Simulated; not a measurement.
Someone proposes this structure and relaxes it. Mo3S2, start arrangement: planar ring, atoms in the order S-Mo-S-Mo-Mo.

```xyz
5

S      2.3711     0.0000     0.0000
Mo     0.7327     2.2550     0.0000
S     -1.9182     1.3937     0.0000
Mo    -1.9182    -1.3937     0.0000
Mo     0.7327    -2.2550     0.0000
```
Charge 0, spin multiplicity 1.

Where does a relaxation with B3LYP (VWN5)-D3(BJ)/def2-TZVP with def2 ECPs, restricted as run take it?

After 10 energy evaluations the energy has fallen by 837.6 kJ/mol and the network of the start is kept, and the end is planar, 5 bonds (3 Mo with 2 neighbours, 2 S with 2 neighbours). The end point (C2v): minimum.

Final geometry:
Distances (Å): S1–Mo2 2.172, S1–Mo5 2.493, Mo2–S3 2.172, S3–Mo4 2.493, Mo4–Mo5 1.952; angles (°): Mo2–S1–Mo5 111.5, S1–Mo2–S3 103.2, Mo2–S3–Mo4 111.5, S3–Mo4–Mo5 106.9, S1–Mo5–Mo4 106.9.

Another start of this set ends 217.9 kJ/mol lower at this level (three-dimensional, 8 bonds (1 Mo with 3 neighbours, 2 Mo with 4 neighbours, 1 S with 2 neighbours, 1 S with 3 neighbours); Cs). Spin–orbit coupling is left out, which matters for heavy atoms. The multiplicity was held at 1; other spin states were not compared, and one may lie lower. Bonds are judged by distance (1.2 times the sum of covalent radii, 1.32 for bridging hydrogen, 1.5 where pieces are held stiffly; atoms across a flat four-ring of two O, N, S or halogen bridges, and doubly bridged s-block atoms, are not joined).
